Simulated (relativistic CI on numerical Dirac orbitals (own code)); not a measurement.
## What each ingredient does to the levels of Cm38+

Base calculation: Dirac-Coulomb-Breit CI, orbitals from a KLI potential per configuration, model QED, unscaled Slater integrals.

Configurations in the expansion (outside the closed core [Ar] 3d10): 4s²4p⁶4d¹⁰4f¹², 4s²4p⁶4d⁹4f¹³, 4s²4p⁶4d¹⁰4f¹¹5s, 4s²4p⁶4d⁸4f¹⁴, 4s²4p⁶4d¹⁰4f¹⁰5s², 4s²4p⁶4d¹⁰4f¹¹5p, 4s²4p⁵4d¹⁰4f¹³, 4s²4p⁶4d¹⁰4f¹⁰5s5p, 4s²4p⁶4d¹⁰4f¹¹5d, 4s²4p⁶4d¹⁰4f¹⁰5p², 4s²4p⁶4d¹⁰4f¹⁰5s5d, 4s²4p⁶4d⁹4f¹²5s, 4s²4p⁶4d⁹4f¹¹5s², 4s4p⁶4d¹⁰4f¹³, 4s²4p⁴4d¹⁰4f¹⁴, 4s²4p⁶4d¹⁰4f¹¹5f, 4s²4p⁶4d⁸4f¹³5s, 4s²4p⁶4d⁹4f¹²5p, 4s²4p⁶4d¹⁰4f¹¹6s, 4s²4p⁶4d¹⁰4f¹¹5g, 4s²4p⁵4d⁹4f¹⁴, 4s²4p⁶4d¹⁰4f¹¹6p, 4s²4p⁶4d¹⁰4f¹¹6d, 4s²4p⁶4d⁸4f¹³5d, 4s²4p⁵4d¹⁰4f¹²5s, 4p⁶4d¹⁰4f¹⁴, 4s²4p⁶4d¹⁰4f¹¹7s, 4s4p⁶4d⁹4f¹⁴, 4s²4p⁴4d¹⁰4f¹³5s, 4s4p⁶4d¹⁰4f¹²5s, 4s4p⁵4d¹⁰4f¹⁴, 4s4p⁵4d¹⁰4f¹³5s, 4p⁶4d¹⁰4f¹³5s, 4s4p⁶4d¹⁰4f¹²6s. Levels of other configurations are missing.

Variants: (1) QED terms removed; (2) only the first 3 configurations. Shifts of the energy above 4s²4p⁶4d¹⁰4f¹² ³H6, in cm⁻¹, for the lowest level and the first level of each name with at least 55 % of one term (blank where a level changes its place among those of its configuration and J or its character, or is not in the variant):

| Level | Base | Δ(1) | Δ(2) |
| --- | --- | --- | --- |
| 4s²4p⁶4d¹⁰4f¹² ³H6 | 0 | 0 | 0 |
| 4s²4p⁶4d¹⁰4f¹² ³F4 | 13311 | +11 | +1673 |
| 4s²4p⁶4d¹⁰4f¹² ³H5 | 117308 | -427 | -98 |
| 4s²4p⁶4d¹⁰4f¹² ³F3 | 137813 | -427 | +1342 |
| 4s²4p⁶4d¹⁰4f¹² ³P0 | 139911 | -31 | +7105 |
| 4s²4p⁶4d¹⁰4f¹² ³P2 | 181840 | -435 | +2804 |
| 4s²4p⁶4d¹⁰4f¹² ¹I6 | 196359 | -417 | +129 |
| 4s²4p⁶4d¹⁰4f¹² ³P1 | 212384 | -428 | +3893 |
| 4s²4p⁶4d¹⁰4f¹² ³H4 | 248147 | -863 | +530 |
| 4s²4p⁶4d¹⁰4f¹² ¹S0 | 399247 | -826 | +9670 |
| 4s²4p⁶4d¹⁰4f¹¹5s ⁵I°8 | 1940044 | -10785 | +3748 |
| 4s²4p⁶4d¹⁰4f¹¹5s ³I°7 | 1958339 | -10745 | +4179 |
| 4s²4p⁶4d¹⁰4f¹¹5s ³D°3 | 2049243 | -10788 | +10146 |
| 4s²4p⁶4d¹⁰4f¹¹5s ⁵I°7 | 2059443 | -11184 | +3531 |
| 4s²4p⁶4d¹⁰4f¹¹5s ³K°8 | 2116428 | -11169 | +3993 |
| 4s²4p⁶4d¹⁰4f¹¹5s ³P°0 | 2144143 | -11183 | +11221 |
| 4s²4p⁶4d¹⁰4f¹¹5s ⁵D°4 | 2165357 | -11202 | +8940 |
| 4s²4p⁶4d¹⁰4f¹¹5s ³L°9 | 2168866 | -11180 | +3380 |

At this charge energies of transitions that change n are usually good to better than 1 %, and those within a shell (Δn = 0) to a few per cent. Terms inside the open d or f shell come out 10 to 20 % too wide with unscaled integrals.

Ionisation energy from the two ground configurations alone: base 1719.5 eV. The NIST ASD value (theoretical) is 1650 eV. The gap of more than 2 % comes from missing correlation, or from a tabulated value that is itself an estimate.

LS names give the leading component of a level, which can be under half, so a name can repeat, a term be missing and a line seem to break the LS rules.

Run times: 3 timed runs behind this needed 0.25 to 14 s of wall time each, on one thread (processor not recorded).
